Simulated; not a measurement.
Results of a calculation; reference values are marked as such.
Charge is removed step by step from the 7s1/2 level of neutral dubnium, starting from [Rn] 5f14 6d3 7s2. Level of theory: Dirac Kohn-Sham, PBEsol, spin-unpolarised, spherical densities, finite nucleus; open shells are shared between the two j in proportion to 2j + 1; Fermi nuclear charge, rms radius 5.96 fm (estimated from 0.836 A^(1/3) + 0.57 fm) (a radial shooting solver on a logarithmic mesh with Libxc functionals).

removed (e)  E - E(0) (eV)  eigenvalue (eV)  E minus straight line (eV)
0                    0.000           -6.420                       0.000
0.25                 1.794           -7.943                      -0.595
0.5                  3.976           -9.523                      -0.802
0.75                 6.560          -11.152                      -0.607
1                    9.556          -12.823                       0.000

Removing the whole electron costs 9.556 eV by Delta-SCF, against 6.420 eV from minus the eigenvalue at the starting occupation. Slater's transition state (half an electron removed) gives 9.523 eV. Integrating minus the eigenvalue over the occupation (Janak's theorem) gives 9.556 eV. The mean slope of the eigenvalue, de/dn, is 6.40 eV per electron.

Timing: 5 timed runs behind this needed 0.23 to 0.24 s of wall time each (median 0.24 s), on one thread (processor not recorded).
